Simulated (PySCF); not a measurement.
Members of one series of related molecules.

All values: PBE0/def2-SVPD (PySCF) at PBE0-D3(BJ)/def2-SVP geometries, gas phase, one conformer each. Core orbitals are frozen in the response; Δα² is half the sum of the squared differences of the principal polarisabilities. Atoms past krypton carry effective core potentials. The calculation is non-relativistic apart from the core potentials, for germanium too.

(1) Rank by HOMO energy, lowest first.
A. `[CH3][Ge]([CH3])([CH3])[C](F)(F)F` (Ge(CF3)Me3)
B. `[Ge]([CH3])([CH3])([Cl])[CH3]` (GeClMe3)
C. `[Ge]([CH3])([CH3])([I])[CH3]` (GeIMe3)
D. `[CH3][GeH]([CH3])[CH3]` (GeHMe3)
E. `C[CH2][Ge]([CH3])([CH3])[CH3]` (GeEtMe3)
F. `[Ge]([CH3])([CH3])([OH])[CH3]` (Ge(OH)Me3)

(2) Rank by HOMO–LUMO gap, lowest first.
A. Ge(OH)Me3, `[CH3][Ge]([OH])([CH3])[CH3]`
B. GeClMe3, `[CH3][Ge]([Cl])([CH3])[CH3]`
C. Ge(CF3)Me3, `[CH3][Ge]([CH3])([C](F)(F)F)[CH3]`
D. GeIMe3, `[CH3][Ge]([I])([CH3])[CH3]`

Answers

(1) A (-8.68 eV), D (-8.33 eV), B (-8.19 eV), F (-7.81 eV), E (-7.63 eV), C (-7.14 eV).

(2) D (6.82 eV), A (7.98 eV), B (8.42 eV), C (8.95 eV).

All values together:

```csv
SMILES,formula,μ (D),HOMO (eV),LUMO (eV),α (Å³),Δα (Å³),electrons,α per electron (Å³),ΔSCF removal energy (eV)
[CH3][Ge]([CH3])([CH3])[OH],C3H10GeO,1.83,-7.81,0.17,10.65,1.06,68,0.157,–
[CH3][Ge]([CH3])([CH3])[C]#N,C4H9GeN,4.68,-8.86,0.13,11.98,1.45,72,0.166,–
C[CH2][Ge]([CH3])([CH3])[CH3],C5H14Ge,0.09,-7.63,0.44,13.78,1.32,76,0.181,–
[CH3][Ge]([CH3])([CH3])[I],C3H9GeI,2.96,-7.14,-0.32,15.55,3.29,112,0.139,9.16
[H][Ge]([CH3])([CH3])[CH3],C3H10Ge,0.51,-8.33,0.56,10.36,1.33,60,0.173,–
[CH3][Ge]([CH3])([CH3])[Cl],C3H9ClGe,2.97,-8.19,0.23,12.10,0.57,76,0.159,10.13
[CH3][Ge]([CH3])([CH3])[C](F)(F)F,C4H9F3Ge,2.99,-8.68,0.27,12.03,0.47,92,0.131,–
```

A dash marks a removal energy that wasn't run or isn't settled.

Problem. How closely does the mean polarisability follow the number of electrons in this set?

Solution. The correlation coefficient is 0.84; α per electron runs from 0.131 to 0.181 Å³.

Timing: 7 timed runs behind this (TDDFT PBE0/def2-SVPD; inputs of 14 to 20 atoms) took 39 s to 3.5 min of wall time each (median 71 s), on one thread of various Arm Neoverse and Intel Xeon processors. The hosts were shared with other jobs.
